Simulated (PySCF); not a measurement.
**A small calculation by hand: chemical shift, span and skew from a shielding tensor**

Al2(mu-NH2)2(H)4 (Al2H8N2), SMILES [NH2][AlH2].[NH2][AlH2] (of the two monomers; the molecule is their bridged dimer), neutral, multiplicity 1. Atoms are numbered in the order given.

```xyz
12

Al     0.0000     0.0000    -1.4227
Al     0.0000     0.0000     1.4227
N      0.0000    -1.3629     0.0000
H      0.8169    -1.9749     0.0000
H     -0.8169    -1.9749     0.0000
H     -1.4053     0.0000    -2.1772
H      1.4053     0.0000    -2.1772
N      0.0000     1.3629     0.0000
H      0.8169     1.9749     0.0000
H     -0.8169     1.9749     0.0000
H     -1.4053     0.0000     2.1772
H      1.4053     0.0000     2.1772
```
Charge 0, spin multiplicity 1.

The structure is a stationary point at PBE0-D3(BJ)/def2-SVP. The isomer is the one that the SMILES or the coordinates give; other isomers of the formula were not compared.

GIAO shieldings from PBE/pcSseg-1 (PySCF), non-relativistic, no solvent. The symmetric part of the tensor of N3 has the principal values 220.9, 230.3, 248.7 ppm. The same nucleus in NH3 has σ = 267.0 ppm at this level (PySCF, at its B3LYP-D3(BJ)/def2-TZVP geometry).

Task: Work out the isotropic shielding, the ¹⁵N shift against NH3, the span and the skew.

Result: 
σ(iso) = (σ11 + σ22 + σ33)/3 = 233.3 ppm. δ = σ(ref) − σ(iso) = 267.0 − (233.3) = 33.7 ppm.
Span Ω = σ33 − σ11 = 27.8 ppm. Skew κ = 3(σ(iso) − σ22)/Ω = 0.32. Tumbling in solution averages the tensor to δ; in a static solid the shielding alone would spread this spin-1/2 line over Ω.
